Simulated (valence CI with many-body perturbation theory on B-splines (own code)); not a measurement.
## No LXXXIX: electric-dipole lines

Computed by configuration interaction combined with many-body perturbation theory (CI+MBPT): four valence electrons over a frozen Dirac-Fock core [Ne], radial functions for each j: 11 s, 11 p, 9 d, 7 f, 5 g, 2 h, 1 i, with the one-electron correlation potential Σ1, the two-electron term Σ2, the three-electron term Σ3, Breit, model QED; selected CI, second order for the rest (own B-spline code, finite nucleus).

No measured spectrum was set against this ion. As an estimate, large intervals hold to a few tenths of a per cent, small ones and those within an open d or f shell to about a per cent.

Lines 151 to 200 of 275 in falling wavelength, among levels below 38292 × 10³ cm⁻¹, chosen from the strongest by gf and those to the six lowest levels. Wavelengths and rates use the calculated energies. Electric multipoles are in the length gauge, E1 and E2 with the static RPA response of the core. Weak lines are less certain than strong ones. Lines between different terms over intervals too small for the method are left out, as are lines whose strength nearly cancels. The highest levels of a list are the least certain.

Levels are named by their leading jj configuration (3d3/2^4 stands for four electrons in 3d with j = 3/2), which in mixed levels can hold well under half, so a name can repeat and another be missing. Letters in brackets count levels of one name in rising energy.

```
λ vac (Å)                           Upper                   Lower   A (s⁻¹)  S (a.u.) with core polarisation  S without
    5.888           (3p1/2^2 3p3/2^2) J=0  (3s 3p1/2^2 3p3/2) J=1  1.69e+13                         1.71e-03   1.72e-03
    5.887       (3p1/2^2 3p3/2 3d3/2) J=2  (3s 3p1/2^2 3d3/2) J=1  2.10e+13                         1.06e-02   1.07e-02
    5.883  (3s 3p1/2 3p3/2 3d3/2) J=3 [b]  (3s^2 3p1/2 3d3/2) J=2  1.55e+13                         1.09e-02   1.10e-02
    5.881  (3s 3p1/2 3p3/2 3d5/2) J=3 [d]  (3s^2 3p1/2 3d5/2) J=3  1.56e+13                         1.10e-02   1.11e-02
    5.880      (3s 3p1/2 3p3/2^2) J=1 [a]  (3s^2 3p1/2 3p3/2) J=1  1.38e+13                         4.15e-03   4.19e-03
    5.876  (3s 3p1/2 3p3/2 3d5/2) J=2 [c]  (3s^2 3p1/2 3d5/2) J=2  4.82e+12                         2.41e-03   2.44e-03
    5.870  (3s 3p1/2 3p3/2 3d5/2) J=3 [d]  (3s^2 3p1/2 3d5/2) J=2  2.16e+13                         1.51e-02   1.52e-02
    5.869  (3s 3p1/2 3p3/2 3d5/2) J=1 [c]  (3s^2 3p1/2 3d5/2) J=2  3.38e+12                         1.01e-03   1.02e-03
    5.868       (3p1/2^2 3p3/2 3d3/2) J=1  (3s 3p1/2^2 3d3/2) J=1  6.07e+12                         1.82e-03   1.83e-03
    5.867  (3s 3p1/2 3p3/2 3d3/2) J=2 [b]  (3s 3p1/2^2 3p3/2) J=2  1.71e+12                         8.53e-04   8.60e-04
    5.861  (3s 3p1/2 3p3/2 3d3/2) J=1 [b]  (3s^2 3p1/2 3d3/2) J=2  1.26e+13                         3.75e-03   3.79e-03
    5.852  (3s 3p1/2 3p3/2 3d3/2) J=3 [c]  (3s^2 3p1/2 3d3/2) J=2  4.48e+13                         3.10e-02   3.13e-02
    5.852       (3p1/2^2 3p3/2 3d3/2) J=3  (3s 3p1/2^2 3d3/2) J=2  5.52e+13                         3.82e-02   3.86e-02
    5.847      (3s 3p1/2 3p3/2^2) J=1 [b]  (3s^2 3p1/2 3p3/2) J=2  5.73e+13                         1.70e-02   1.71e-02
    5.847  (3s 3p1/2 3p3/2 3d3/2) J=1 [c]  (3s^2 3p1/2 3d3/2) J=2  5.21e+13                         1.54e-02   1.56e-02
    5.844  (3s 3p1/2 3p3/2 3d3/2) J=1 [b]  (3s 3p1/2^2 3p3/2) J=1  2.66e+12                         7.87e-04   7.96e-04
    5.833  (3s 3p1/2 3p3/2 3d5/2) J=2 [d]  (3s^2 3p1/2 3d5/2) J=3  4.59e+13                         2.25e-02   2.27e-02
    5.830  (3s 3p1/2 3p3/2 3d3/2) J=1 [c]  (3s 3p1/2^2 3p3/2) J=1  2.32e+11                         6.81e-05   6.89e-05
    5.827  (3s 3p1/2 3p3/2 3d3/2) J=2 [d]  (3s^2 3p1/2 3d3/2) J=2  1.38e+13                         6.74e-03   6.82e-03
    5.822  (3s 3p1/2 3p3/2 3d5/2) J=2 [d]  (3s^2 3p1/2 3d5/2) J=2  1.22e+13                         5.93e-03   6.00e-03
    5.822  (3s 3p1/2 3p3/2 3d3/2) J=2 [c]  (3s 3p1/2^2 3p3/2) J=2  5.24e+12                         2.55e-03   2.58e-03
    5.814      (3s 3p1/2 3p3/2^2) J=1 [b]  (3s^2 3p1/2 3p3/2) J=1  1.35e+13                         3.93e-03   3.98e-03
    5.811  (3s 3p1/2 3p3/2 3d3/2) J=2 [d]  (3s 3p1/2^2 3p3/2) J=1  3.42e+12                         1.65e-03   1.67e-03
    5.804  (3s 3p1/2 3p3/2 3d3/2) J=2 [f]  (3s^2 3p1/2 3d3/2) J=1  1.22e+14                         5.89e-02   5.95e-02
    5.779  (3s 3p1/2 3p3/2 3d3/2) J=3 [b]  (3s 3p1/2^2 3p3/2) J=2  3.71e+13                         2.48e-02   2.50e-02
    5.774          (3s^2 3p3/2 3d3/2) J=3  (3s^2 3p1/2 3p3/2) J=2  4.66e+13                         3.10e-02   3.13e-02
    5.757  (3s 3p1/2 3p3/2 3d3/2) J=1 [b]  (3s 3p1/2^2 3p3/2) J=2  4.04e+13                         1.14e-02   1.16e-02
    5.749  (3s 3p1/2 3p3/2 3d3/2) J=3 [c]  (3s 3p1/2^2 3p3/2) J=2  1.15e+13                         7.58e-03   7.67e-03
    5.744      (3s 3p1/2 3d3/2^2) J=1 [a]  (3s 3p1/2^2 3d3/2) J=2  3.31e+13                         9.29e-03   9.40e-03
    5.744  (3s 3p1/2 3p3/2 3d3/2) J=1 [c]  (3s 3p1/2^2 3p3/2) J=2  8.58e+12                         2.41e-03   2.44e-03
    5.744  (3s 3p1/2 3p3/2 3d3/2) J=2 [e]  (3s^2 3p1/2 3d3/2) J=2  3.35e+13                         1.57e-02   1.58e-02
    5.741          (3s^2 3d3/2 3d5/2) J=3  (3s^2 3p1/2 3d5/2) J=3  6.34e+13                         4.15e-02   4.19e-02
    5.730          (3s^2 3d3/2 3d5/2) J=3  (3s^2 3p1/2 3d5/2) J=2  3.05e+13                         1.98e-02   2.01e-02
    5.728  (3s 3p1/2 3p3/2 3d3/2) J=2 [e]  (3s 3p1/2^2 3p3/2) J=1  2.65e+13                         1.23e-02   1.25e-02
    5.725  (3s 3p1/2 3p3/2 3d3/2) J=2 [d]  (3s 3p1/2^2 3p3/2) J=2  6.20e+13                         2.87e-02   2.91e-02
    5.724  (3s 3p1/2 3p3/2 3d3/2) J=1 [d]  (3s^2 3p1/2 3d3/2) J=2  8.55e+11                         2.38e-04   2.40e-04
    5.723          (3s^2 3p3/2 3d3/2) J=1  (3s^2 3p1/2 3p3/2) J=2  5.96e+12                         1.66e-03   1.68e-03
    5.715          (3s^2 3p3/2 3d3/2) J=2  (3s^2 3p1/2 3p3/2) J=2  9.21e+13                         4.24e-02   4.29e-02
    5.714          (3s^2 3d3/2 3d5/2) J=4  (3s^2 3p1/2 3d5/2) J=3  7.78e+13                         6.45e-02   6.52e-02
    5.712      (3s 3p1/2 3d3/2^2) J=1 [a]  (3s 3p1/2^2 3d3/2) J=1  3.40e+13                         9.37e-03   9.48e-03
    5.711      (3s 3p1/2 3d3/2^2) J=1 [b]  (3s 3p1/2^2 3d3/2) J=2  1.43e+13                         3.93e-03   3.98e-03
    5.708  (3s 3p1/2 3p3/2 3d3/2) J=1 [d]  (3s 3p1/2^2 3p3/2) J=1  1.06e+14                         2.91e-02   2.94e-02
    5.706          (3s^2 3d3/2 3d5/2) J=2  (3s^2 3p1/2 3d5/2) J=3  2.25e+13                         1.03e-02   1.04e-02
    5.705          (3s 3p1/2 3d3/2^2) J=0  (3s 3p1/2^2 3d3/2) J=1  8.32e+13                         7.62e-03   7.71e-03
    5.703          (3s^2 3d3/2^2) J=0 [b]  (3s^2 3p1/2 3d3/2) J=1  1.80e+14                         1.65e-02   1.67e-02
    5.697      (3s 3p1/2 3d3/2^2) J=2 [b]  (3s 3p1/2^2 3d3/2) J=2  9.25e+13                         4.22e-02   4.27e-02
    5.696          (3s^2 3d3/2 3d5/2) J=2  (3s^2 3p1/2 3d5/2) J=2  7.22e+13                         3.29e-02   3.33e-02
    5.695          (3s^2 3d3/2^2) J=0 [a]  (3s 3p1/2^2 3p3/2) J=1  7.29e+13                         6.64e-03   6.72e-03
    5.692          (3s^2 3p3/2 3d3/2) J=0  (3s^2 3p1/2 3p3/2) J=1  7.69e+13                         7.00e-03   7.08e-03
    5.691          (3s^2 3p3/2 3d3/2) J=1  (3s^2 3p1/2 3p3/2) J=1  9.51e+13                         2.59e-02   2.62e-02
```

The run behind this took 3.2 min (wall time) on one thread of Intel Xeon Platinum 8488C (Sapphire Rapids). The host was shared with other jobs, which can slow a run.
